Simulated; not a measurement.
Isolated molecules relaxed with PBE0-D4/def2-TZVP; ΔE leaves out vibrations. CBS: MP2 limit from def2 TZ/QZ plus the TZ coupled-cluster correction, frozen cores. This one scheme is used for every species. DFT in def2-TZVPP. For Ge outer-core shells are correlated without core-valence functions, which leaves a few kJ/mol of doubt a bond. Scalar relativity is left out up to krypton. One conformer a species, not always the lowest.

Reaction (cleavage of the Ge–Al bond): `[CH3][AlH][GeH2][NH2]` + `N[SiH2]N` → `N[SiH2][NH][GeH2][NH2]` + `[CH3][AlH2]`

(1) Is it downhill or uphill in electronic energy at CCSD(T)/CBS, and by how much? (Best estimate.)

(2) What do these levels give: r2SCAN-D4, ωB97M-V, B2PLYP, HF/def2-QZVPP, SCS-MP2/def2-QZVPP, MP2/CBS(def2)? (An estimate is asked.)

Largest T1 diagnostic among the species: 0.011.

Answers

(1) Computed: Downhill: ΔE = -9.3 kJ/mol.

(2) Computed: r2SCAN-D4 -1.2, ωB97M-V -10.5, B2PLYP -8.3, HF/def2-QZVPP -21.7, SCS-MP2/def2-QZVPP -18.9, MP2/CBS(def2) -15.2 kJ/mol.

From PBE to PBE0 (25 % exact exchange), in def2-TZVPP and without D4, ΔE moves by −6.4 kJ/mol. The D4 term adds −6.0 kJ/mol with B3LYP and −3.3 kJ/mol with PBE0; it sums over pairs of atoms, weighted by their polarisabilities, and B3LYP, whose exchange is more repulsive, gets the larger term.

B3LYP here is the variant with VWN-RPA as its local correlation; programs differ in this.

Wall times of runs on species here (7 to 14 atoms): PBE0-D4/def2-TZVPP single point (4 runs), 1.2 to 4.4 s each on 2 to 4 threads, plus one NVIDIA H100 GPU for one of the runs; CCSD(T)/def2-QZVPP single point (2 runs), 12 s to 6.2 min each on 2 threads, plus one NVIDIA H100 GPU for one of the runs. They ran on AMD EPYC 7R13 or Arm Neoverse V2 (where recorded). Some hosts and some GPUs were shared, and the program was a development build.
